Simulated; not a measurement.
`C/C=C/C(=O)OC` → `C=CC(=O)OC` + `[CH2]` (triplet)  (formal loss of a carbene)

Isolated molecules relaxed with PBE0-D4/def2-TZVP; ΔE leaves out vibrations. CCSD(T)/CBS adds triple-zeta CCSD(T) − MP2 to the extrapolated MP2 energy (def2 sets, frozen cores). This one scheme is used for every species. DFT in def2-TZVPP. Triplets are unrestricted, without spin–orbit coupling. Each species was taken in one conformer, which may not be the lowest.

```tsv
level	ΔE (kJ/mol)
PBE0-D4	452.8
r2SCANh	429.3
LC-ωPBE	442.7
CCSD(T)/def2-SVP	435.1
```

Question: What does CCSD(T)/CBS give? (Best estimate.)

Answer: The calculation gave: +450.6 kJ/mol. The listed levels differ from it by 2.2, -21.3, -7.9, -15.5 kJ/mol.

Largest T1 diagnostic among the species: 0.015.

From r2SCAN to r2SCAN0 (25 % exact exchange), in def2-TZVPP and without D4, ΔE moves by −4.2 kJ/mol. The D4 term adds +8.7 kJ/mol with B3LYP and +4.8 kJ/mol with PBE0; it sums over pairs of atoms, weighted by their polarisabilities, and B3LYP, whose exchange is more repulsive, gets the larger term. In def2-TZVPP, CCSD(T) changes the Hartree–Fock value by +133.8 kJ/mol (the triples alone add +11.1 kJ/mol) and MP2 changes it by +148.0 kJ/mol.

B3LYP here is the variant with VWN-RPA as its local correlation; programs differ in this.

CCSD(T)/CBS has its own doubt, a few kJ/mol and more with outer-core shells, so smaller differences from it don't rank the levels.

Wall times of runs on species here (3 to 15 atoms): PBE0-D4/def2-TZVPP single point (3 runs), 0.5 to 5.5 s each on 2 to 4 threads, plus one NVIDIA H100 GPU for one of the runs; PBE0-D4/def2-TZVP vibrational analysis (3 runs), 1.9 s to 4.3 min each on 2 to 4 threads, plus one NVIDIA H100 GPU for one of the runs. They ran on AMD EPYC 7R13 or Arm Neoverse V2. The hosts and some GPUs were shared, and the program was a development build.
